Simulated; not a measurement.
Values are calculated unless marked as measured or tabulated.
The nuclear charge of the plutonium ion Pu+ is varied continuously with 93 electrons held in [Rn] 5f6 7s1. Level of theory: Dirac Kohn-Sham, PBE, spin-unpolarised, spherical densities, finite nucleus; open shells fill j = l - 1/2 first; Fermi nuclear charge, rms radius 5.8948 fm (a radial shooting solver on a logarithmic mesh with Libxc functionals). By the Hellmann-Feynman theorem dE/dZ = E(electron-nucleus)/Z, the electronic potential at the nucleus (averaged over a nucleus of fixed radius).

Z     E (hartree)  E(electron-nucleus)/Z (hartree)   HOMO  e(HOMO) (eV)  <r> HOMO (bohr)
93.5  -29262.4545                         -810.293  5f5/2        -2.957            1.539
94    -29669.5495                         -818.091  5f5/2        -8.212            1.403
94.5  -30080.5523                         -825.928  7s1/2       -12.452            3.539
95    -30495.4857                         -833.815  7s1/2       -16.371            3.333

The central difference of E at Z = 94 is -818.098 hartree, to compare with the third column; the second derivative is -15.6 hartree. No converged solution with all levels bound was reached at Z = 93.

Run times: 5 timed runs behind this (1 unconverged or failed) lasted 0.18 to 1.9 s of wall time each (median 0.19 s), on one thread (processor not recorded).
